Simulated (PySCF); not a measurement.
# $^{29}$Si chemical shifts

- shielding tensors at PBE0/pcSseg-1 (GIAO)
- structure optimised with GFN2-xTB
- program: PySCF 2.14
- fast rotation and ring inversion assumed for equivalent nuclei, one computed conformer, no solvent model, non-relativistic Hamiltonian

Shieldings were converted by a linear fit to measured shifts: $^{29}$Si (scatter 8.9 ppm rms, 25.8 ppm with the 6 outliers that the fit left out vs TMS, solution or neat liquid). A few per cent of atoms miss by over 2 rms, more outside the fitted compound classes.

Task: Give the $^{29}$Si shifts of `C[Si@]1(CC(F)F)CO[SiH2]O1`, `C1=CC1OC1C[SiH2]C1`, `C[SiH2]CC(=O)NC1=CCC1`, `C#C[Si@@]1(Cl)CCC[Si@@H](O)C1`, `[SiH3]N[SiH2]N[SiH3]`.

Result: 
| compound | environment | δ (ppm) |
| --- | --- | --- |
| [CH3:1][Si@:2]1([CH2:3][CH:4]([F:5])[F:6])[CH2:7][O:8][SiH2:9][O:10]1 | Si2: silicon bonded to 3 C, O, in a 5-membered ring | 4.3 |
| [CH3:1][Si@:2]1([CH2:3][CH:4]([F:5])[F:6])[CH2:7][O:8][SiH2:9][O:10]1 | Si9: silicon bonded to 2 O, 2 H, in a 5-membered ring | -17.6 |
| C1=CC1OC1C[SiH2]C1 | silicon bonded to 2 C, 2 H, in a 4-membered ring | -54.2 |
| C[SiH2]CC(=O)NC1=CCC1 | silicon bonded to 2 C, 2 H | -39.6 |
| [CH:1]#[C:2][Si@@:3]1([Cl:4])[CH2:5][CH2:6][CH2:7][Si@@H:8]([OH:9])[CH2:10]1 | Si3: silicon bonded to 3 C, Cl, in a 6-membered ring | -7.4 |
| [CH:1]#[C:2][Si@@:3]1([Cl:4])[CH2:5][CH2:6][CH2:7][Si@@H:8]([OH:9])[CH2:10]1 | Si8: silicon bonded to 2 C, O, H, in a 6-membered ring | -10.5 |
| [SiH3:1][NH:2][SiH2:3][NH:4][SiH3:5] | Si3: silicon bonded to 2 N, 2 H | -30.8 |
| [SiH3:1][NH:2][SiH2:3][NH:4][SiH3:5] | Si1/5: silicon bonded to N, 3 H (×2) | -56.4 |

Task: Match the shifts -32.1, -50.6, -59.2 ppm to `C#C[Si@H](NC(C)C)OC=C`, `FC(F)=C(F)/P=P/C[SiH3]`, `C#C[C@](C)(CC(N)=O)[SiH2]C`.

Result: -32.1: C#C[C@](C)(CC(N)=O)[SiH2]C (silicon bonded to 2 C, 2 H); -50.6: C#C[Si@H](NC(C)C)OC=C (silicon bonded to C, N, O, H); -59.2: FC(F)=C(F)/P=P/C[SiH3] (silicon bonded to C, 3 H).

Cost: 8 timed runs behind this (PBE0/pcSseg-1 NMR shielding; inputs of 14 to 23 atoms) took 16 s to 2.7 min of wall time each (median 71 s), on one thread of various Arm Neoverse and Intel Xeon processors (where recorded). Some hosts were shared, so the times are rough.
